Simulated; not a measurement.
Reactions of ClFH5NSi2, SMILES `N[Si](F)([SiH3])Cl`.

Calculated with an electronic-structure code (gas phase, PBE0-D4/def2-TZVP geometries, no zero-point term in ΔE). CBS: MP2 limit from def2 TZ/QZ plus the TZ coupled-cluster correction, frozen cores. This one scheme is used for every species. DFT in def2-TZVPP. B3LYP here is the variant with VWN-RPA as its local correlation; programs differ in this. Elements past krypton have def2 core potentials. For Br, In, Mg, Te outer-core shells are correlated without core-valence functions, which leaves a few kJ/mol of doubt a bond. Scalar relativity is left out up to krypton. Each species was taken in one conformer, which may not be the lowest.

| reaction | PBE-D4 (eV) | B3LYP-D4 (eV) | CCSD(T)/CBS(def2) (eV) |
| --- | --- | --- | --- |
| `N[Si](F)([SiH3])Cl` + HBr → `N[Si](F)(Cl)Br` + SiH₄ | -0.90 | -1.01 | -1.07 |
| `N[Si](F)([SiH3])Cl` + `[CH3][AlH][TeH]` → `[CH3][AlH][Te][SiH3]` + `N[SiH](F)Cl` | -0.62 | -0.68 | -0.77 |
| `N[Si](F)([SiH3])Cl` + SiH₄ → `F[Si]([SiH3])([SiH3])Cl` + NH₃ | 0.56 | 0.74 | 0.76 |
| `N[Si](F)([SiH3])Cl` → `N[SiH](F)Cl` + `[SiH2]` | 2.54 | 2.35 | 2.35 |
| `N[Si](F)([SiH3])Cl` + `C[CH2][In]([F])[F]` → `N[Si](F)(F)[SiH3]` + `C[CH2][In]([F])[Cl]` | -0.95 | -1.07 | -1.09 |
| `N[Si](F)([SiH3])Cl` + H₂ → `F[SiH]([SiH3])Cl` + NH₃ | 0.52 | 0.55 | 0.53 |
| `N[Si](F)([SiH3])Cl` + NH₃ → `N[Si](N)([SiH3])Cl` + H–F | 0.78 | 0.84 | 0.79 |
| `N[Si](F)([SiH3])Cl` + `C[S][Mg][OH]` → `C[S][Mg][O][SiH3]` + `N[SiH](F)Cl` | -1.05 | -1.29 | -1.38 |
| `N[Si](F)([SiH3])Cl` + H₂S → `N[Si](F)([SiH3])S` + HCl | 0.34 | 0.40 | 0.39 |
| `N[Si](F)([SiH3])Cl` + HCl → `N[Si](F)(Cl)Cl` + SiH₄ | -0.96 | -1.10 | -1.12 |

Largest T1 diagnostic: 0.015, for `C[CH2][In]([F])[F]`.

Wall times of runs on species here (2 to 12 atoms): PBE-D4/def2-TZVPP single point (23 runs), 0.1 to 4.2 s each on 2 to 4 threads; CCSD(T)/def2-TZVPP single point (23 runs), 0.1 s to 5.2 min each on 2 to 4 threads, plus one NVIDIA H100 GPU for one of the runs. They ran on various AMD EPYC and Arm Neoverse processors (where recorded). Some hosts and some GPUs were shared, so the times are rough. The program was a development build.
